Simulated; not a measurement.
Results of a calculation; reference values are marked as such.
All-electron atom: Rf13+ in [Hg] 5f5 6p5 7p1 (not the ground configuration). Level of theory: scalar-relativistic Kohn-Sham, BLYP, spin-unpolarised, spherical densities, finite nucleus; Fermi nuclear charge, rms radius 5.95 fm (estimated from 0.836 A^(1/3) + 0.57 fm) (a radial shooting solver on a logarithmic mesh with Libxc functionals).

Local quantities along the radius. ELF = 1/(1 + alpha^2) is the electron localisation function; alpha = (tau - tau_W)/tau_unif compares the Pauli kinetic energy density with that of the uniform gas. tau is taken from the large components.

```
   r/bohr * ELF (the largest magnitude, 0.999, reaches the edge; | marks zero)
 0.001373 |                                                      *
 0.001598 |                                                      *
  0.00186 |                                                      *
 0.002148 |                                                      *
 0.002501 |                                                      *
 0.002911 |                                                      *
 0.003389 |                                                      *
 0.003914 |                                                      *
 0.004557 |                                                     *
 0.005305 |                                                     *
 0.006176 |                                                    *
 0.007132 |                                                 *
 0.008303 |                                             *
 0.009666 |                                     *
  0.01125 |                            *
    0.013 |                     *
  0.01513 |                  *
  0.01761 |                   *
   0.0205 |                        *
  0.02368 |                               *
  0.02757 |                                     *
  0.03209 |                                        *
  0.03736 |                                       *
  0.04315 |                                   *
  0.05023 |                          *
  0.05848 |                   *
  0.06808 |                   *
  0.07862 |                          *
  0.09153 |                                   *
   0.1066 |                                      *
    0.124 |                                 *
   0.1433 |                       *
   0.1668 |                 *
   0.1942 |                       *
    0.226 |                                  *
    0.261 |                                      *
   0.3039 |                                   *
   0.3538 |                       *
   0.4118 |                *
   0.4756 |                      *
   0.5537 |                                *
   0.6446 |                                 *
   0.7504 |                          *
   0.8667 |                      *
    1.009 |                         *
    1.175 |                             *
    1.367 |                       *
    1.579 |       *
    1.838 | *
     2.14 |   *
    2.491 |      *
    2.877 |     *
     3.35 |*
      3.9 *
     4.54 *
```

On this mesh the ELF has minima near r = 0.015, 0.058, 0.17, 0.41, 0.87, 1.8 bohr, which separate the shells, and maxima near 0.032 (0.75), 0.11 (0.70), 0.26 (0.71), 0.64 (0.61), 1.2 (0.54), 2.5 (0.13).

Timing: the calculation behind this needed 0.23 s of wall time on one thread (processor not recorded).
